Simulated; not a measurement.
Reactions of C₂H₇BO₂Se, SMILES `CC[Se]B(O)O`.

Isolated molecules relaxed with PBE0-D4/def2-TZVP; ΔE leaves out vibrations. CCSD(T)/CBS adds triple-zeta CCSD(T) − MP2 to the extrapolated MP2 energy (def2 sets, frozen cores). This one scheme is used for every species. Functionals use def2-TZVPP. B3LYP here is the variant with VWN-RPA as its local correlation; programs differ in this. Elements past krypton have def2 core potentials. For Ge, Se, Te outer-core shells are correlated without core-valence functions, which leaves a few kJ/mol of doubt a bond. Scalar relativity is left out up to krypton. Each species was taken in one conformer, which may not be the lowest.

```
                                                        reaction  B3LYP-D4 (eV)  r2SCAN-D4 (eV)  CCSD(T)/CBS(def2) (eV)
 `CC[Se]B(O)O` + `CC[Te][SiH3]` → `CC[Te]B(O)O` + `CC[Se][SiH3]`           0.17            0.18                    0.16
   `CC[Se]B(O)O` + `[SiH3][TeH]` → `OB(O)[Te][SiH3]` + `CC[SeH]`           0.16            0.17                    0.16
     `CC[Se]B(O)O` + `CC1=CCC=C1` → `OB(O)C1=CCC=C1` + `CC[Se]C`           0.50            0.55                    0.52
                   `CC[Se]B(O)O` + `NBO` → `CNBO` + `C[Se]B(O)O`           0.37            0.39                    0.42
`CC[Se]B(O)O` + `[CH3][GeH3]` → `[CH3][GeH2][B](O)O` + `CC[SeH]`           0.77            0.80                    0.78
                      `CC[Se]B(O)O` + NH₃ → `NB(O)O` + `CC[SeH]`          -0.36           -0.31                   -0.30
                 `CC[Se]B(O)O` + `N=CS` → `CSC=N` + `C[Se]B(O)O`          -0.05           -0.07                   -0.02
                     `CC[Se]B(O)O` + `C=N` → `CC[Se]C=N` + `OBO`           0.59            0.58                    0.69
                  `CC[Se]B(O)O` + ethylene → `C=C[Se]CC` + `OBO`           0.80            0.83                    0.85
```

Largest T1 diagnostic: 0.014, for `N=CS`.

Wall times of runs on species here (4 to 15 atoms): PBE0-D4/def2-TZVPP single point (24 runs), 0.46 to 9.5 s each on 2 to 4 threads, plus one NVIDIA H100 GPU for 4 of the runs; PBE0-D4/def2-TZVP vibrational analysis (16 runs), 7.5 s to 5.2 min each on 2 to 4 threads, plus one NVIDIA H100 GPU for one of the runs. They ran on various AMD EPYC and Arm Neoverse processors (where recorded). Some hosts and some GPUs were shared, so the times are rough. The program was a development build.
